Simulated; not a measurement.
Results of a calculation; reference values are marked as such.
Numerical settings for the californium ion Cf2+, [Rn] 5f10. Code: a radial shooting solver on a logarithmic mesh with Libxc functionals. Model: scalar-relativistic Kohn-Sham, PBE, spin-polarised, spherical densities, finite nucleus; open shells are filled with parallel spins first (spin-orbit coupling, left out, can overturn this in heavy ions); Fermi nuclear charge, rms radius 5.84 fm (estimated from 0.836 A^(1/3) + 0.57 fm). The defaults (mesh step 0.008 in ln r, mesh end at 40 bohr or more with all orbitals vanishing there, Anderson mixing 0.5 over 9 steps, residual threshold near 1e-9 with the energy settled to 1e-9 hartree or 1e-11 of itself, here a cap of 69 iterations) give E = -32912.341 hartree and 5f at -17.067 eV in 17 iterations. Run on one thread of a shared host, so times are rough (Arm Neoverse V2): 0.35 s of CPU time, 0.35 s wall, 17 iterations on 2299 mesh points. Changes against that run (0 stands for a change within the tolerance of the run):

\begin{tabular}{lrrrrr}
setting & iterations & converged & E (mhartree) & e(5f) (meV) & CPU (s) \\ \hline
mesh step in ln r 0.05 & 17 & yes & +0.407 & -0.071 & 0.07 \\
mesh step in ln r 0.003 & 16 & yes & 0 & 0 & 0.86 \\
mesh step in ln r 0.03 & 17 & yes & +0.0335 & -0.00354 & 0.11 \\
mesh end (bohr) 1 & 14 & level above zero & +3.68e+05 & +4.9e+05 & 0.24 \\
mesh end (bohr) 2 & 13 & level above zero & +1.18e+04 & +4.76e+04 & 0.23 \\
residual threshold 1e-05 & 12 & yes & 0 & +0.191 & 0.28 \\
residual threshold 1e-16 & 69 & no & 0 & 0 & 0.65 \\
mixing 1.5 & 16 & yes & 0 & 0 & 0.34 \\
linear mixing, mixing 1 & 69 & no & +5.92e+05 & -1.46e+06 & 3.7 \\
linear mixing, mixing 0.8 & 69 & no & +2.07e+04 & -1.38e+05 & 2.4 \\
mixing history 3 & 20 & yes & 0 & 0 & 0.38 \\
iteration cap 3 & 3 & no & -522 & +487 & 0.09 \\
\end{tabular}

Settled on a wrong energy, with an occupied level pushed above zero by the early mesh end: mesh end (bohr) 1 (+368 hartree); mesh end (bohr) 2 (+11.8 hartree). Apart from these: no run marked as converged misses the energy by more than 1 mhartree. A mesh that ends early acts as a hard wall.
